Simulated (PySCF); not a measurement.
SnCl2(pyrrolidide)2: computed shieldings and shifts

SnCl2(pyrrolidide)2, C8H16Cl2N2Sn, point group C1.

Bonds: Sn1-Cl2, Sn1-Cl3, Sn1-N4, Sn1-N17, N4-C5, N4-C8, C5-C6, C6-C7, C7-C8, N17-C18, N17-C21, C18-C19, C19-C20, C20-C21. C5 carries H9, H10; C6 carries H11, H12; C7 carries H13, H14; C8 carries H15, H16; C18 carries H22, H23; C19 carries H24, H25; C20 carries H26, H27; C21 carries H28, H29.

GIAO calculations in PySCF 2.14 on the PBE0-D3(BJ)/def2-SVP structure: isolated species, scalar relativity only through the core potential, equivalent atoms averaged; basis pcSseg-1 (def2-TZVP on Sn).

Problem. Give the isotropic shieldings (ppm) with PBE0, wB97X-D.

Solution. 
```
                          atoms                          environment   PBE0  wB97X-D
                        Cl2/Cl3                chlorine bonded to Sn    923      939
                         N4/N17           nitrogen bonded to 2 C, Sn  170.6    179.7
                  C5/C8/C18/C21           carbon bonded to C, N, 2 H  132.0    132.8
                  C6/C7/C19/C20            carbon bonded to 2 C, 2 H  158.1    158.2
 H9/H10/H15/H16/H22/H23/H28/H29  hydrogen on a carbon bonded to C, N  28.18    28.37
H11/H12/H13/H14/H24/H25/H26/H27   hydrogen on a carbon bonded to 2 C  29.66    29.78
             HOMO–LUMO gap (eV)                                    –   5.04     8.58
```

Problem. And the chemical shifts, against references computed in the same way?

Solution. 
| atoms | nucleus, reference | PBE0 | wB97X-D |
| --- | --- | --- | --- |
| Cl2/Cl3 | ³⁵Cl, HCl | 20 | 1 |
| N4/N17 | ¹⁵N, NH3 | 95.1 | 84.3 |
| C5/C8/C18/C21 | ¹³C, TMS | 52.4 | 51.8 |
| C6/C7/C19/C20 | ¹³C, TMS | 26.3 | 26.4 |
| H9/H10/H15/H16/H22/H23/H28/H29 | ¹H, TMS | 3.08 | 3.01 |
| H11/H12/H13/H14/H24/H25/H26/H27 | ¹H, TMS | 1.61 | 1.60 |

Problem. Which part of the shielding of Cl2/Cl3 depends on the functional?

Solution. Diamagnetic: PBE0 1151, wB97X-D 1151 ppm; paramagnetic: PBE0 -228, wB97X-D -213 ppm. The diamagnetic part, set mainly by inner electrons, hardly moves; the paramagnetic part goes with low-lying magnetically allowed excitations and carries the spread.

Sn is described by an effective core potential, so it has no shielding of its own here; spin–orbit effects on the atoms bonded to it, which can be large, are absent, and the values of these neighbours are rough. The averaged Cl atoms aren't alike in the static structure (σ from 909 to 938 ppm); the average presumes fast exchange among these sites. Experimental scales use liquid or dissolved standards, which lie at an offset from isolated NH3 (liquid NH3: subtract about 20 ppm).

Wall time of the runs with 29 atoms in the input: PBE0/pcSseg-1 Sn:def2-TZVP NMR shielding, 64 s; wB97X-D/pcSseg-1 Sn:def2-TZVP NMR shielding, 69 s. They ran on 2 threads of AMD EPYC 9R45. Each time covers all that its run computed. The hosts were shared, so the times are rough.
